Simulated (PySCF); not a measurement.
Isomers of C4H14N2Si2.

All values: PBE0/pcSseg-1 (PySCF) at GFN2-xTB geometries, gas phase, one conformer each.

(1) Rank by the lowest Hirshfeld charge on any atom, lowest value first.
A. `[NH2:1][SiH2:2][SiH2:3][NH:4][CH:5]1[CH2:6][CH2:7][CH2:8]1` with H–N1–Si2–Si3 38° and 177°, N1–Si2–Si3–N4 80°, Si2–Si3–N4–C5 178°, Si3–N4–C5–C6 160°, N4–C5–C6–C7 134°, C5–C6–C7–C8 -12°, C6–C7–C8–C5 12°, N4–C5–C8–C7 -133°
B. `[CH3:1][CH2:2][N:3]1[SiH2:4][CH2:5][NH:6][Si@H:7]1[CH3:8]` with C1–C2–N3–Si4 86°, C2–N3–Si4–C5 -179°, N3–Si4–C5–N6 -9°, Si4–C5–N6–Si7 23°, C5–N6–Si7–C8 -145°
C. `C(C)(N1[SiH2]N[SiH2]1)(C)C`
D. `[SiH3:1][NH:2][C@H:3]1[CH2:4][CH2:5][N:6]([SiH3:7])[CH2:8]1` with Si1–N2–C3–C4 157°, N2–C3–C4–C5 116°, C3–C4–C5–N6 -21°, C4–C5–N6–Si7 -105°, C5–N6–C8–C3 -43°
E. `[SiH3:1][C@H:2]1[CH2:3][CH2:4][CH2:5][NH:6][N:7]1[SiH3:8]` with Si1–C2–C3–C4 66°, C2–C3–C4–C5 51°, C3–C4–C5–N6 -54°, C4–C5–N6–N7 64°

(2) Rank by HOMO energy, lowest first.
A. `[SiH3:1][NH:2][C@H:3]1[CH2:4][CH2:5][N:6]([SiH3:7])[CH2:8]1` with Si1–N2–C3–C4 157°, N2–C3–C4–C5 116°, C3–C4–C5–N6 -21°, C4–C5–N6–Si7 -105°, C5–N6–C8–C3 -43°
B. `[CH3:1][C:2]1([Si:3]([NH2:4])([NH2:5])[SiH3:6])[CH2:7][CH2:8]1` with C1–C2–Si3–N4 180°, C2–Si3–N4–H 60° and -166°, C2–Si3–N5–H -72° and 63°
C. `[SiH3:1][C@H:2]1[CH2:3][CH2:4][CH2:5][NH:6][N:7]1[SiH3:8]` with Si1–C2–C3–C4 66°, C2–C3–C4–C5 51°, C3–C4–C5–N6 -54°, C4–C5–N6–N7 64°
D. `[NH2:1][SiH2:2][SiH2:3][NH:4][CH:5]1[CH2:6][CH2:7][CH2:8]1` with H–N1–Si2–Si3 38° and 177°, N1–Si2–Si3–N4 80°, Si2–Si3–N4–C5 178°, Si3–N4–C5–C6 160°, N4–C5–C6–C7 134°, C5–C6–C7–C8 -12°, C6–C7–C8–C5 12°, N4–C5–C8–C7 -133°

(3) Rank by the lowest IAO charge on any atom, highest value first.
A. `CC(C)(C)N1[SiH2]N[SiH2]1`
B. `[SiH3:1][C@H:2]1[CH2:3][CH2:4][CH2:5][NH:6][N:7]1[SiH3:8]` with Si1–C2–C3–C4 66°, C2–C3–C4–C5 51°, C3–C4–C5–N6 -54°, C4–C5–N6–N7 64°
C. `[CH3:1][CH2:2][N:3]1[SiH2:4][CH2:5][NH:6][Si@H:7]1[CH3:8]` with C1–C2–N3–Si4 86°, C2–N3–Si4–C5 -179°, N3–Si4–C5–N6 -9°, Si4–C5–N6–Si7 23°, C5–N6–Si7–C8 -145°
D. `[SiH3:1][NH:2][C@H:3]1[CH2:4][CH2:5][N:6]([SiH3:7])[CH2:8]1` with Si1–N2–C3–C4 157°, N2–C3–C4–C5 116°, C3–C4–C5–N6 -21°, C4–C5–N6–Si7 -105°, C5–N6–C8–C3 -43°
E. `[NH2:1][SiH2:2][SiH2:3][NH:4][CH:5]1[CH2:6][CH2:7][CH2:8]1` with H–N1–Si2–Si3 38° and 177°, N1–Si2–Si3–N4 80°, Si2–Si3–N4–C5 178°, Si3–N4–C5–C6 160°, N4–C5–C6–C7 134°, C5–C6–C7–C8 -12°, C6–C7–C8–C5 12°, N4–C5–C8–C7 -133°

Answers

(1) C (-0.348 e), A (-0.322 e), B (-0.260 e), D (-0.240 e), E (-0.139 e).

(2) B (-6.83 eV), D (-6.48 eV), A (-6.25 eV), C (-5.91 eV).

(3) B (-0.429 e), D (-0.667 e), C (-0.778 e), E (-0.837 e), A (-0.959 e).

All values together:

| SMILES | μ (D) | HOMO (eV) | LUMO (eV) | lowest IAO charge (e) | highest IAO charge (e) | lowest Hirshfeld charge (e) | highest Hirshfeld charge (e) |
| --- | --- | --- | --- | --- | --- | --- | --- |
| [SiH3][C@H]1CCCNN1[SiH3] | 1.75 | -5.91 | 0.42 | -0.429 (N) | +0.709 (Si) | -0.139 (N) | +0.330 (Si) |
| CC1([Si](N)(N)[SiH3])CC1 | 0.98 | -6.83 | 0.33 | -0.844 (N) | +1.025 (Si) | -0.322 (N) | +0.360 (Si) |
| CC(C)(C)N1[SiH2]N[SiH2]1 | 0.08 | -6.43 | -0.20 | -0.959 (N) | +1.007 (Si) | -0.348 (N) | +0.398 (Si) |
| N[SiH2][SiH2]NC1CCC1 | 0.58 | -6.48 | -0.18 | -0.837 (N) | +0.604 (Si) | -0.322 (N) | +0.277 (Si) |
| [SiH3]N[C@H]1CCN([SiH3])C1 | 0.72 | -6.25 | 0.41 | -0.667 (N) | +0.742 (Si) | -0.240 (N) | +0.341 (Si) |
| CCN1[SiH2]CN[Si@H]1C | 0.51 | -6.43 | 0.66 | -0.778 (N) | +1.143 (Si) | -0.260 (N) | +0.413 (Si) |

Conformers: `[SiH3:1][C@H:2]1[CH2:3][CH2:4][CH2:5][NH:6][N:7]1[SiH3:8]` with Si1–C2–C3–C4 66°, C2–C3–C4–C5 51°, C3–C4–C5–N6 -54°, C4–C5–N6–N7 64°; `[CH3:1][C:2]1([Si:3]([NH2:4])([NH2:5])[SiH3:6])[CH2:7][CH2:8]1` with C1–C2–Si3–N4 180°, C2–Si3–N4–H 60° and -166°, C2–Si3–N5–H -72° and 63°; `[NH2:1][SiH2:2][SiH2:3][NH:4][CH:5]1[CH2:6][CH2:7][CH2:8]1` with H–N1–Si2–Si3 38° and 177°, N1–Si2–Si3–N4 80°, Si2–Si3–N4–C5 178°, Si3–N4–C5–C6 160°, N4–C5–C6–C7 134°, C5–C6–C7–C8 -12°, C6–C7–C8–C5 12°, N4–C5–C8–C7 -133°; `[SiH3:1][NH:2][C@H:3]1[CH2:4][CH2:5][N:6]([SiH3:7])[CH2:8]1` with Si1–N2–C3–C4 157°, N2–C3–C4–C5 116°, C3–C4–C5–N6 -21°, C4–C5–N6–Si7 -105°, C5–N6–C8–C3 -43°; `[CH3:1][CH2:2][N:3]1[SiH2:4][CH2:5][NH:6][Si@H:7]1[CH3:8]` with C1–C2–N3–Si4 86°, C2–N3–Si4–C5 -179°, N3–Si4–C5–N6 -9°, Si4–C5–N6–Si7 23°, C5–N6–Si7–C8 -145°.

Cost: 6 timed runs behind this (PBE0/pcSseg-1 NMR shielding; inputs of 22 atoms) needed 62 s to 2.6 min of wall time each (median 80 s), on one thread of various Arm Neoverse and Intel Xeon processors (where recorded). Some hosts were shared with other jobs.
